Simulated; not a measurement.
The numbers below are computed, except where a source is named.
Species: F4+. Configuration: [He] 2s2 2p1.

Code: a radial shooting solver on a logarithmic mesh with Libxc functionals. Model: scalar-relativistic Kohn-Sham, exchange-only B88, spin-polarised, spherical densities, finite nucleus; open shells are filled with parallel spins first; Fermi nuclear charge, rms radius 2.8976 fm.

Energy parts (hartree):
part                  energy
total              -92.19452
kinetic             92.36847
electron-nucleus  -202.02887
Hartree             25.03597
exchange            -7.57009

Orbitals (lengths in bohr, moments of r in powers of bohr; <r^-3> diverges for s and p1/2; r(max) is where P^2 peaks):
orbital  occ.  eigenvalue (hartree)  <r^-3>  r(max)    <r^2>
1s up       1             -28.56544       -  0.1143  0.04175
1s down     1             -28.50970       -  0.1142  0.04154
2s up       1              -4.30988       -  0.6953   0.8210
2s down     1              -4.16831       -  0.7010   0.8424
2p up       1              -3.67990   13.91  0.5918   0.7206
2p down     0              -3.52421   13.55  0.5999   0.7487

The highest occupied level is 2p up at -100.14 eV. For comparison, the ionisation energy in NIST's Atomic Spectra Database is 114.25 eV (semi-empirical). In exact Kohn-Sham theory the highest level is minus the ionisation energy, but local and semilocal functionals leave it too shallow, through self-interaction and a potential that decays too fast; potentials with the right tail come closer. The spin density at the nucleus is -0.0523 e/bohr^3 (1s -0.6716, 2s 0.6194). The density falls to 0.001 e/bohr^3 at r = 2.07 bohr. The electron density at the nucleus is 478.4 e/bohr^3 (large components only). Summed over all electrons, <r^2> = 2.467 bohr^2, which gives a Langevin (diamagnetic) susceptibility term of -1.95 x 10^-6 cm^3/mol. Spin moment in Bohr magnetons: 1.

Timing: the run behind this took 0.12 s (wall time) on one thread (processor not recorded).
